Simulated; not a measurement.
Consider the homolysis of the C–O bond: `CC(C)OCC1CO1` → `[CH2]C1CO1`• + `CC(C)[O]`•.

Isolated molecules relaxed with PBE0-D4/def2-TZVP; ΔE leaves out vibrations. CBS: MP2 limit from def2 TZ/QZ plus the TZ coupled-cluster correction, frozen cores. Functionals use def2-TZVPP. B3LYP here is the variant with VWN-RPA as its local correlation; programs differ in this. HSE06 is defined as in plane-wave codes. Open shells (•) are unrestricted, without spin–orbit coupling. Each species was taken in one conformer, which may not be the lowest.

`CC(C)OCC1CO1`:

Z-matrix (Å, degrees):
```
C
C 1 1.518
H 1 1.092 2 112.0
H 1 1.093 2 110.0 3 120.4
H 1 1.093 2 110.5 3 -119.8
O 2 1.422 1 111.2 3 -59.9
C 2 1.512 1 112.0 3 -178.8
H 2 1.099 1 109.2 3 60.5
C 6 1.402 2 115.5 1 77.8
H 7 1.092 2 110.7 1 -58.5
H 7 1.091 2 110.6 1 -179.1
H 7 1.093 2 110.0 1 61.3
C 9 1.505 6 112.6 2 75.4
H 9 1.094 6 106.2 2 -165.6
H 9 1.098 6 112.6 2 -48.4
C 13 1.460 9 122.2 6 -104.5
O 13 1.418 9 115.2 6 -172.3
H 13 1.090 9 114.9 6 50.9
H 16 1.087 13 119.9 9 154.7
H 16 1.088 13 119.2 9 1.4
```

`[CH2]C1CO1`•:

```xyz
9

C    -0.740    1.115    0.294
C    -0.367   -0.279    0.217
C     0.932   -0.716   -0.333
O    -0.238   -0.850   -1.099
H    -0.410    1.803   -0.473
H    -1.351    1.481    1.106
H    -0.836   -0.951    0.933
H     1.372   -1.642    0.032
H     1.637    0.039   -0.677
```

`CC(C)[O]`•:

```xyz
11

C     0.917   -0.514   -0.766
C     0.182   -0.166    0.524
C    -1.089    0.645    0.301
O     0.999    0.378    1.467
H     1.801   -1.115   -0.550
H     0.269   -1.069   -1.448
H     1.236    0.402   -1.269
H    -0.110   -1.123    1.015
H    -0.840    1.602   -0.166
H    -1.585    0.844    1.251
H    -1.780    0.116   -0.358
```

| level | ΔE (eV) | difference from CCSD(T)/CBS |
| --- | --- | --- |
| LDA (SPW92) | 4.37 | 0.50 |
| PBE-D4 | 3.56 | -0.31 |
| BLYP-D4 | 3.37 | -0.50 |
| r2SCAN-D4 | 3.35 | -0.52 |
| PBE0-D4 | 3.57 | -0.30 |
| B3LYP-D4 | 3.46 | -0.41 |
| r2SCANh-D4 | 3.35 | -0.52 |
| r2SCAN0-D4 | 3.34 | -0.53 |
| HSE06-D4 | 3.57 | -0.30 |
| BHLYP-D4 | 3.37 | -0.50 |
| CAM-B3LYP-D4 | 3.59 | -0.28 |
| ωB97X-V | 3.72 | -0.15 |
| ωB97M-V | 3.74 | -0.13 |
| B2PLYP | 3.55 | -0.32 |
| PBE-QIDH | 3.74 | -0.13 |
| PBE | 3.43 | -0.44 |
| revPBE | 3.11 | -0.76 |
| BLYP | 3.11 | -0.76 |
| r2SCAN | 3.30 | -0.57 |
| PBE0 | 3.45 | -0.42 |
| B3LYP | 3.26 | -0.61 |
| r2SCANh | 3.30 | -0.57 |
| r2SCAN0 | 3.29 | -0.58 |
| HSE06 | 3.46 | -0.41 |
| BHLYP | 3.22 | -0.65 |
| CAM-B3LYP | 3.47 | -0.40 |
| LC-ωPBE | 3.54 | -0.33 |
| RPA@PBE/def2-TZVPP | 3.65 | -0.22 |
| MP2/def2-SVP | 4.12 | 0.25 |
| CCSD/def2-SVP | 3.66 | -0.21 |
| CCSD(T)/def2-SVP | 3.76 | -0.11 |
| HF/def2-TZVPP | 2.13 | -1.74 |
| MP2/def2-TZVPP | 4.19 | 0.32 |
| SCS-MP2/def2-TZVPP | 4.04 | 0.17 |
| CCSD/def2-TZVPP | 3.62 | -0.25 |
| CCSD(T)/def2-TZVPP | 3.76 | -0.11 |
| MP2/def2-QZVPP | 4.25 | 0.38 |
| SCS-MP2/def2-QZVPP | 4.10 | 0.23 |
| HF/CBS(def2) | 2.12 | -1.75 |
| CCSD/CBS(def2) | 3.73 | -0.14 |
| CCSD(T)/CBS | 3.87 | 0 |

Largest T1 diagnostic among the species: 0.017.

Leaving LDA and LC-ωPBE aside and taking each functional with its dispersion term where it has one, the values spread over 0.40 eV, from r2SCAN0-D4 to ωB97M-V. LDA lies +0.94 eV from PBE without D4, its usual overbinding. At CCSD(T), def2-SVP lies −0.10 eV from the extrapolated value and def2-TZVPP −0.11 eV.

CCSD(T)/CBS has its own doubt, a few kJ/mol and more with outer-core shells, so smaller differences from it don't rank the levels.

Wall-clock times of runs on species here (9 to 20 atoms): LC-wPBE/def2-TZVPP single point (2 runs), 1.1 to 2.7 s each on 2 to 4 threads, plus one NVIDIA H100 GPU for one of the runs; CAM-B3LYP-D4/def2-TZVPP single point (3 runs), 1.2 to 10 s each on 2 to 4 threads, plus one NVIDIA H100 GPU for one of the runs; PBE-D4/def2-TZVPP single point (3 runs), 0.9 to 5.5 s each on 2 to 4 threads, plus one NVIDIA H100 GPU for one of the runs; B3LYP-D4/def2-TZVPP single point (3 runs), 1.1 to 8.5 s each on 2 to 4 threads, plus one NVIDIA H100 GPU for one of the runs; MP2/def2-QZVPP single point (3 runs), 5 to 40 s each on 2 to 4 threads, plus one NVIDIA H100 GPU for one of the runs; PBE0-D4/def2-TZVP vibrational analysis (2 runs), 32 s to 1.7 min each on 4 threads. They ran on AMD EPYC 7R13 or AMD EPYC 9R45 (where recorded). Some hosts and some GPUs were shared, so the times are rough. The program was a development build.
